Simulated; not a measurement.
Results of a calculation; reference values are marked as such.
The einsteinium ion Es96+, configuration [He] 2s1.

Level of theory: non-relativistic Kohn-Sham, TPSS, spin-polarised, spherical densities, point nucleus; open shells are filled with parallel spins first (spin-orbit coupling, left out, can overturn this in heavy ions); meta-GGA in the generalised Kohn-Sham scheme; relativity is left out, which matters for an element this heavy (a radial shooting solver on a logarithmic mesh with Libxc functionals).

Energy parts (eV):
part                      energy
total                 -297298.52
kinetic                297296.96
electron-nucleus      -597323.48
Hartree                  4671.18
exchange-correlation    -1943.18

Orbitals (lengths in bohr, moments of r in powers of bohr; r(90%) holds 90 % of the orbital's charge):
orbital	occ.	eigenvalue (eV)	<r>	r(90%)
1s up	1	-130561.0	0.01522	0.0270
1s down	1	-130533.9	0.01522	0.0270
2s up	1	-32132.83	0.06136	0.0934

The highest occupied level is 2s up at -32133 eV. For comparison, the ionisation energy in NIST's Atomic Spectra Database is 39451 eV (theoretical). In exact Kohn-Sham theory the highest level is minus the ionisation energy, but local and semilocal functionals leave it too shallow, through self-interaction and a potential that decays too fast; potentials with the right tail come closer. The spin density at the nucleus is 37568 e/bohr^3 (1s 91, 2s 37477).

The run behind this took 0.07 s of wall time on one thread (processor not recorded).
